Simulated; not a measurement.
The antimony ion Sb3+, 48 electrons, occupied as [Kr] 4d10 5s2. Method: scalar-relativistic Kohn-Sham, SOGGA, spin-polarised, spherical densities, finite nucleus; Fermi nuclear charge, rms radius 4.6802 fm; computed with a radial shooting solver on a logarithmic mesh with Libxc functionals.

Normalised radial functions P(r) = r R(r), r in bohr:

| r | 5s |
|---|---|
| 0.003454 | 0.0609 |
| 0.003957 | 0.0672 |
| 0.00457 | 0.0741 |
| 0.005236 | 0.0809 |
| 0.006047 | 0.0881 |
| 0.006928 | 0.0948 |
| 0.007938 | 0.1012 |
| 0.009167 | 0.1070 |
| 0.0105 | 0.1114 |
| 0.01213 | 0.1142 |
| 0.0139 | 0.1144 |
| 0.01605 | 0.1113 |
| 0.01839 | 0.1046 |
| 0.02106 | 0.0933 |
| 0.02433 | 0.0757 |
| 0.02787 | 0.0533 |
| 0.03219 | 0.0234 |
| 0.03688 | -0.0103 |
| 0.04259 | -0.0504 |
| 0.04879 | -0.0901 |
| 0.0559 | -0.1282 |
| 0.06456 | -0.1620 |
| 0.07397 | -0.1824 |
| 0.08542 | -0.1856 |
| 0.09787 | -0.1664 |
| 0.113 | -0.1195 |
| 0.1295 | -0.0510 |
| 0.1484 | 0.0349 |
| 0.1713 | 0.1327 |
| 0.1963 | 0.2147 |
| 0.2267 | 0.2696 |
| 0.2597 | 0.2738 |
| 0.2999 | 0.2161 |
| 0.3436 | 0.1044 |
| 0.3937 | -0.0471 |
| 0.4547 | -0.2186 |
| 0.5209 | -0.3523 |
| 0.6016 | -0.4233 |
| 0.6893 | -0.3972 |
| 0.796 | -0.2651 |
| 0.912 | -0.0595 |
| 1.045 | 0.1891 |
| 1.207 | 0.4513 |
| 1.382 | 0.6552 |
| 1.597 | 0.7907 |
| 1.829 | 0.8277 |
| 2.112 | 0.7743 |
| 2.42 | 0.6560 |
| 2.773 | 0.5029 |
| 3.202 | 0.3392 |
| 3.669 | 0.2085 |
| 4.237 | 0.1082 |
| 4.854 | 0.0501 |
| 5.606 | 0.0186 |
| 6.423 | 0.0061 |

5s: eigenvalue -38.819 eV, 4 radial nodes at r = 0.0354, 0.141, 0.378, 0.943 bohr, <r> = 2.02 bohr, 90 % of the charge inside 2.90 bohr.

The run behind this took 0.26 s (wall time) on one thread (processor not recorded).
